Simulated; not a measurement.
Consider the cleavage of the Ge–Si bond: `BO[SiH2][GeH3]` + `N=C1O[SiH2]1` → `[GeH3]/[N]=C1\O[SiH2]1` + `BO[SiH3]`.

Calculated with an electronic-structure code (gas phase, PBE0-D4/def2-TZVP geometries, no zero-point term in ΔE). CCSD(T)/CBS adds triple-zeta CCSD(T) − MP2 to the extrapolated MP2 energy (def2 sets, frozen cores). For Ge outer-core shells are correlated without core-valence functions, which leaves a few kJ/mol of doubt a bond. Scalar relativity is left out up to krypton. Each species was taken in one conformer, which may not be the lowest.

```csv
species,CCSD(T)/CBS(def2) energy (Eh)
`BO[SiH2][GeH3]`,-2469.43191
`N=C1O[SiH2]1`,-458.76323
`[GeH3]/[N]=C1\O[SiH2]1`,-2536.08022
`BO[SiH3]`,-392.11480
```

(1) Work out ΔE.

Largest T1 diagnostic among the species: 0.017.

## Answers

(1) ΔE = (-2536.08022) + (-392.11480) − (-2469.43191) − (-458.76323) = 0.00012 Eh = +0.3 kJ/mol.

In def2-TZVPP, CCSD(T) changes the Hartree–Fock value by +12.2 kJ/mol (the triples alone add −0.5 kJ/mol) and MP2 changes it by +3.1 kJ/mol. From PBE to PBE0 (25 % exact exchange), in def2-TZVPP and without D4, ΔE moves by −3.1 kJ/mol.

Wall times of runs on species here (7 to 11 atoms): PBE0-D4/def2-TZVPP single point (4 runs), 1 to 4 s each; CCSD(T)/def2-TZVPP single point (4 runs), 11 s to 4.2 min each. They ran on 2 to 4 threads of Arm Neoverse V1 or Arm Neoverse V2 (where recorded). Some hosts were shared with other jobs. The program was a development build.
